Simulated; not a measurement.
## Molecular dynamics of CH₅ClGe

Input:

```yaml
crystal:
  periodic: [false, false, false]
  atoms:
    - { symbol: Ge, position_ang: [0.141617, 0.094463, -0.504757] }
    - { symbol: Cl, position_ang: [1.433447, -0.241405, 1.788033] }
    - { symbol: H, position_ang: [1.652434, 0.109548, 0.250607] }
    - { symbol: H, position_ang: [-0.872186, 1.188072, -0.095701] }
    - { symbol: C, position_ang: [-0.89654, -1.565832, -0.657924] }
    - { symbol: H, position_ang: [-1.52544, -1.707057, 0.221551] }
    - { symbol: H, position_ang: [-1.546842, -1.490693, -1.533573] }
    - { symbol: H, position_ang: [-0.241987, -2.427395, -0.779236] }
basis:
  gaussian: { orbitals: def2-SVP }
hamiltonian:
  xc: hf
md:
  timestep: 0.5
  n_steps: 200
  ensemble: nve
  temperature: 300.0
  initial_velocities: maxwell_boltzmann
  seed: 3844
```

Command:

```bash
$ dft run input.yaml --threads 1 --pin off --max-ram 2048MiB --backend cpu --events-out ev --progress --plain --runs-dir out
```

It starts at the highest image of a converged band. Of that band: Neighbouring images differ by up to 1.3 eV, so the band resolves the path poorly. A vibrational analysis at the climbing image gives one clearly imaginary mode, 1420i cm⁻¹: a first-order saddle point.

Output, in part (one step line in 3, the closing report, with atoms numbered from 0):

```
md step     0: t =     0.00 fs  T =   300.0 K  F+E_penalty+E_count = -70073.03978023 eV  E_kin = 0.232668 eV  conserved = -70072.80711223 eV  (36 SCF iters)
md step     3: t =     1.50 fs  T =   257.3 K  F+E_penalty+E_count = -70073.00617968 eV  E_kin = 0.199532 eV  conserved = -70072.80664791 eV  (38 SCF iters)
md step     6: t =     3.00 fs  T =   196.3 K  F+E_penalty+E_count = -70072.95849267 eV  E_kin = 0.152232 eV  conserved = -70072.80626066 eV  (38 SCF iters)
md step     9: t =     4.50 fs  T =   181.9 K  F+E_penalty+E_count = -70072.94746160 eV  E_kin = 0.141085 eV  conserved = -70072.80637670 eV  (36 SCF iters)
md step    12: t =     6.00 fs  T =   210.7 K  F+E_penalty+E_count = -70072.96960743 eV  E_kin = 0.163390 eV  conserved = -70072.80621740 eV  (35 SCF iters)
md step    15: t =     7.50 fs  T =   304.1 K  F+E_penalty+E_count = -70073.04226624 eV  E_kin = 0.235833 eV  conserved = -70072.80643302 eV  (35 SCF iters)
md step    18: t =     9.00 fs  T =   436.8 K  F+E_penalty+E_count = -70073.14569535 eV  E_kin = 0.338778 eV  conserved = -70072.80691729 eV  (35 SCF iters)
md step    21: t =    10.50 fs  T =   557.0 K  F+E_penalty+E_count = -70073.23852076 eV  E_kin = 0.431976 eV  conserved = -70072.80654500 eV  (34 SCF iters)
md step    24: t =    12.00 fs  T =   701.5 K  F+E_penalty+E_count = -70073.35098604 eV  E_kin = 0.544083 eV  conserved = -70072.80690315 eV  (34 SCF iters)
md step    27: t =    13.50 fs  T =   815.0 K  F+E_penalty+E_count = -70073.43974068 eV  E_kin = 0.632092 eV  conserved = -70072.80764871 eV  (35 SCF iters)
md step    30: t =    15.00 fs  T =   801.9 K  F+E_penalty+E_count = -70073.42899211 eV  E_kin = 0.621929 eV  conserved = -70072.80706358 eV  (35 SCF iters)
md step    33: t =    16.50 fs  T =   764.2 K  F+E_penalty+E_count = -70073.39867633 eV  E_kin = 0.592649 eV  conserved = -70072.80602722 eV  (34 SCF iters)
md step    36: t =    18.00 fs  T =   869.7 K  F+E_penalty+E_count = -70073.48081009 eV  E_kin = 0.674530 eV  conserved = -70072.80627985 eV  (34 SCF iters)
md step    39: t =    19.50 fs  T =  1072.9 K  F+E_penalty+E_count = -70073.63971717 eV  E_kin = 0.832090 eV  conserved = -70072.80762676 eV  (34 SCF iters)
md step    42: t =    21.00 fs  T =  1166.2 K  F+E_penalty+E_count = -70073.71153787 eV  E_kin = 0.904435 eV  conserved = -70072.80710308 eV  (34 SCF iters)
md step    45: t =    22.50 fs  T =  1195.0 K  F+E_penalty+E_count = -70073.73301174 eV  E_kin = 0.926779 eV  conserved = -70072.80623233 eV  (34 SCF iters)
md step    48: t =    24.00 fs  T =  1247.9 K  F+E_penalty+E_count = -70073.77572452 eV  E_kin = 0.967835 eV  conserved = -70072.80788954 eV  (34 SCF iters)
md step    51: t =    25.50 fs  T =  1143.6 K  F+E_penalty+E_count = -70073.69442992 eV  E_kin = 0.886927 eV  conserved = -70072.80750304 eV  (34 SCF iters)
md step    54: t =    27.00 fs  T =   953.0 K  F+E_penalty+E_count = -70073.54524740 eV  E_kin = 0.739098 eV  conserved = -70072.80614892 eV  (26 SCF iters)
md step    57: t =    28.50 fs  T =   899.6 K  F+E_penalty+E_count = -70073.50379638 eV  E_kin = 0.697667 eV  conserved = -70072.80612952 eV  (24 SCF iters)
md step    60: t =    30.00 fs  T =   983.1 K  F+E_penalty+E_count = -70073.56993953 eV  E_kin = 0.762467 eV  conserved = -70072.80747251 eV  (25 SCF iters)
md step    63: t =    31.50 fs  T =   987.0 K  F+E_penalty+E_count = -70073.57292562 eV  E_kin = 0.765446 eV  conserved = -70072.80747994 eV  (29 SCF iters)
md step    66: t =    33.00 fs  T =   908.7 K  F+E_penalty+E_count = -70073.51033286 eV  E_kin = 0.704739 eV  conserved = -70072.80559353 eV  (28 SCF iters)
md step    69: t =    34.50 fs  T =   959.4 K  F+E_penalty+E_count = -70073.55130128 eV  E_kin = 0.744045 eV  conserved = -70072.80725641 eV  (28 SCF iters)
md step    72: t =    36.00 fs  T =   946.0 K  F+E_penalty+E_count = -70073.54139036 eV  E_kin = 0.733689 eV  conserved = -70072.80770148 eV  (28 SCF iters)
md step    75: t =    37.50 fs  T =   805.1 K  F+E_penalty+E_count = -70073.43060173 eV  E_kin = 0.624382 eV  conserved = -70072.80621924 eV  (26 SCF iters)
md step    78: t =    39.00 fs  T =   762.8 K  F+E_penalty+E_count = -70073.39756334 eV  E_kin = 0.591570 eV  conserved = -70072.80599319 eV  (27 SCF iters)
md step    81: t =    40.50 fs  T =   857.4 K  F+E_penalty+E_count = -70073.47230887 eV  E_kin = 0.664977 eV  conserved = -70072.80733137 eV  (26 SCF iters)
md step    84: t =    42.00 fs  T =   880.7 K  F+E_penalty+E_count = -70073.49068849 eV  E_kin = 0.683063 eV  conserved = -70072.80762587 eV  (26 SCF iters)
md step    87: t =    43.50 fs  T =   807.6 K  F+E_penalty+E_count = -70073.43191279 eV  E_kin = 0.626333 eV  conserved = -70072.80558021 eV  (28 SCF iters)
md step    90: t =    45.00 fs  T =   888.3 K  F+E_penalty+E_count = -70073.49583225 eV  E_kin = 0.688919 eV  conserved = -70072.80691325 eV  (26 SCF iters)
md step    93: t =    46.50 fs  T =   964.1 K  F+E_penalty+E_count = -70073.55553024 eV  E_kin = 0.747722 eV  conserved = -70072.80780786 eV  (26 SCF iters)
md step    96: t =    48.00 fs  T =   901.8 K  F+E_penalty+E_count = -70073.50588171 eV  E_kin = 0.699428 eV  conserved = -70072.80645367 eV  (27 SCF iters)
md step    99: t =    49.50 fs  T =   897.7 K  F+E_penalty+E_count = -70073.50236691 eV  E_kin = 0.696242 eV  conserved = -70072.80612461 eV  (27 SCF iters)
md step   102: t =    51.00 fs  T =  1010.5 K  F+E_penalty+E_count = -70073.59094255 eV  E_kin = 0.783684 eV  conserved = -70072.80725842 eV  (26 SCF iters)
md step   105: t =    52.50 fs  T =  1062.2 K  F+E_penalty+E_count = -70073.63159039 eV  E_kin = 0.823810 eV  conserved = -70072.80778018 eV  (26 SCF iters)
md step   108: t =    54.00 fs  T =   989.7 K  F+E_penalty+E_count = -70073.57351613 eV  E_kin = 0.767554 eV  conserved = -70072.80596170 eV  (26 SCF iters)
md step   111: t =    55.50 fs  T =  1023.2 K  F+E_penalty+E_count = -70073.60014788 eV  E_kin = 0.793589 eV  conserved = -70072.80655914 eV  (26 SCF iters)
md step   114: t =    57.00 fs  T =  1093.4 K  F+E_penalty+E_count = -70073.65577004 eV  E_kin = 0.848026 eV  conserved = -70072.80774448 eV  (27 SCF iters)
md step   117: t =    58.50 fs  T =  1044.7 K  F+E_penalty+E_count = -70073.61683696 eV  E_kin = 0.810233 eV  conserved = -70072.80660350 eV  (26 SCF iters)
md step   120: t =    60.00 fs  T =  1039.3 K  F+E_penalty+E_count = -70073.61211964 eV  E_kin = 0.806003 eV  conserved = -70072.80611684 eV  (25 SCF iters)
md step   123: t =    61.50 fs  T =  1162.0 K  F+E_penalty+E_count = -70073.70820665 eV  E_kin = 0.901225 eV  conserved = -70072.80698185 eV  (26 SCF iters)
md step   126: t =    63.00 fs  T =  1271.9 K  F+E_penalty+E_count = -70073.79425627 eV  E_kin = 0.986471 eV  conserved = -70072.80778486 eV  (25 SCF iters)
md step   129: t =    64.50 fs  T =  1245.7 K  F+E_penalty+E_count = -70073.77271982 eV  E_kin = 0.966112 eV  conserved = -70072.80660797 eV  (26 SCF iters)
md step   132: t =    66.00 fs  T =  1231.4 K  F+E_penalty+E_count = -70073.76124811 eV  E_kin = 0.955039 eV  conserved = -70072.80620920 eV  (25 SCF iters)
md step   135: t =    67.50 fs  T =  1274.8 K  F+E_penalty+E_count = -70073.79626501 eV  E_kin = 0.988712 eV  conserved = -70072.80755314 eV  (26 SCF iters)
md step   138: t =    69.00 fs  T =  1223.5 K  F+E_penalty+E_count = -70073.75576385 eV  E_kin = 0.948885 eV  conserved = -70072.80687857 eV  (26 SCF iters)
md step   141: t =    70.50 fs  T =  1174.9 K  F+E_penalty+E_count = -70073.71743858 eV  E_kin = 0.911210 eV  conserved = -70072.80622811 eV  (25 SCF iters)
md step   144: t =    72.00 fs  T =  1242.3 K  F+E_penalty+E_count = -70073.77020289 eV  E_kin = 0.963502 eV  conserved = -70072.80670061 eV  (26 SCF iters)
md step   147: t =    73.50 fs  T =  1346.9 K  F+E_penalty+E_count = -70073.85233714 eV  E_kin = 1.044625 eV  conserved = -70072.80771253 eV  (26 SCF iters)
md step   150: t =    75.00 fs  T =  1322.0 K  F+E_penalty+E_count = -70073.83264436 eV  E_kin = 1.025272 eV  conserved = -70072.80737231 eV  (26 SCF iters)
md step   153: t =    76.50 fs  T =  1213.3 K  F+E_penalty+E_count = -70073.74699553 eV  E_kin = 0.940971 eV  conserved = -70072.80602464 eV  (25 SCF iters)
md step   156: t =    78.00 fs  T =  1175.2 K  F+E_penalty+E_count = -70073.71865635 eV  E_kin = 0.911403 eV  conserved = -70072.80725286 eV  (26 SCF iters)
md step   159: t =    79.50 fs  T =  1083.2 K  F+E_penalty+E_count = -70073.64711291 eV  E_kin = 0.840094 eV  conserved = -70072.80701875 eV  (35 SCF iters)
md step   162: t =    81.00 fs  T =   971.4 K  F+E_penalty+E_count = -70073.55954047 eV  E_kin = 0.753417 eV  conserved = -70072.80612310 eV  (35 SCF iters)
md step   165: t =    82.50 fs  T =   985.4 K  F+E_penalty+E_count = -70073.57054976 eV  E_kin = 0.764272 eV  conserved = -70072.80627753 eV  (35 SCF iters)
md step   168: t =    84.00 fs  T =  1098.2 K  F+E_penalty+E_count = -70073.65915108 eV  E_kin = 0.851721 eV  conserved = -70072.80742976 eV  (36 SCF iters)
md step   171: t =    85.50 fs  T =  1118.4 K  F+E_penalty+E_count = -70073.67513240 eV  E_kin = 0.867362 eV  conserved = -70072.80777062 eV  (35 SCF iters)
md step   174: t =    87.00 fs  T =  1011.5 K  F+E_penalty+E_count = -70073.59043751 eV  E_kin = 0.784442 eV  conserved = -70072.80599539 eV  (36 SCF iters)
md step   177: t =    88.50 fs  T =   986.6 K  F+E_penalty+E_count = -70073.57230899 eV  E_kin = 0.765199 eV  conserved = -70072.80711028 eV  (35 SCF iters)
md step   180: t =    90.00 fs  T =   930.8 K  F+E_penalty+E_count = -70073.52917107 eV  E_kin = 0.721872 eV  conserved = -70072.80729867 eV  (38 SCF iters)
md step   183: t =    91.50 fs  T =   810.9 K  F+E_penalty+E_count = -70073.43504533 eV  E_kin = 0.628882 eV  conserved = -70072.80616352 eV  (36 SCF iters)
md step   186: t =    93.00 fs  T =   799.7 K  F+E_penalty+E_count = -70073.42625391 eV  E_kin = 0.620225 eV  conserved = -70072.80602888 eV  (38 SCF iters)
md step   189: t =    94.50 fs  T =   917.9 K  F+E_penalty+E_count = -70073.51914602 eV  E_kin = 0.711885 eV  conserved = -70072.80726064 eV  (37 SCF iters)
md step   192: t =    96.00 fs  T =   971.1 K  F+E_penalty+E_count = -70073.56087150 eV  E_kin = 0.753152 eV  conserved = -70072.80771941 eV  (36 SCF iters)
md step   195: t =    97.50 fs  T =   922.0 K  F+E_penalty+E_count = -70073.52091919 eV  E_kin = 0.715054 eV  conserved = -70072.80586537 eV  (37 SCF iters)
md step   198: t =    99.00 fs  T =   983.9 K  F+E_penalty+E_count = -70073.57048048 eV  E_kin = 0.763044 eV  conserved = -70072.80743654 eV  (37 SCF iters)
md step   200: t =   100.00 fs  T =  1000.2 K  F+E_penalty+E_count = -70073.58353897 eV  E_kin = 0.775680 eV  conserved = -70072.80785885 eV  (38 SCF iters)
Total energy: -70073.58353897 eV, -2575.1566974764 hartree
Atom 0 at    -0.097679     0.213161    -0.929525 Å, force    -0.598804    -0.065070     0.111042 eV/Å
Atom 1 at     1.877378    -0.443692     2.472125 Å, force     0.019961     0.041751     0.017143 eV/Å
Atom 2 at     1.091911    -0.369423     1.478150 Å, force     0.093951    -0.117076     0.196899 eV/Å
Atom 3 at    -1.310558     0.974540    -0.225837 Å, force     0.184815     0.068308    -0.093019 eV/Å
Atom 4 at    -0.729337    -1.601429    -0.318767 Å, force    -0.488256    -0.432629     0.209790 eV/Å
Atom 5 at    -0.830480    -1.746076     0.787608 Å, force     0.439170     0.158504    -0.851688 eV/Å
Atom 6 at    -1.741300    -1.831615    -0.691679 Å, force     0.082284     0.473086    -0.043394 eV/Å
Atom 7 at    -0.106231    -2.369246    -0.778427 Å, force     0.266879    -0.126874     0.453225 eV/Å
Dipole moment:    -0.249305    -0.118787    -0.195608 e Å
```

The run went to its last step. The conserved energy stayed within 0.2 meV per atom of its start (net change -0.093 meV per atom), so the integration is sound. The kinetic energy rose, since the run started high on the potential surface and went downhill. It ends in pieces (CH4Ge + ClH), so much of that is their flight and rotation, not heat. A run of 0.1 ps of so small a system gives no equilibrium averages. The orbitals stay closed-shell, which can raise the energy where a bond breaks towards radicals; this wasn't checked here.

Between its relaxed ends the band would form Cl2–H3 and break Ge1–Cl2, Ge1–H3. These pairs go: Cl2–H3 1.59 → 1.27 Å, Ge1–Cl2 2.65 → 3.99 Å, Ge1–H3 1.69 → 2.75 Å. In the last frame they stand as after the step (other bonds may differ from the relaxed reactants and products). It ends as CH4Ge + ClH. Pairs count as bonded within 1.25 times the sum of covalent radii (0.12 Å more for H–H).

Last frame:

```xyz
8
Properties=species:S:1:pos:R:3
Ge -0.098 0.213 -0.929
Cl 1.877 -0.444 2.472
H 1.092 -0.369 1.478
H -1.311 0.975 -0.226
C -0.729 -1.601 -0.319
H -0.831 -1.746 0.788
H -1.741 -1.832 -0.692
H -0.106 -2.369 -0.778
```

Time of the run: 2.8 min on 1 thread of AMD EPYC 9R45 96-Core Processor (Zen 5), with other jobs on the host, peak memory 0.19 GiB.
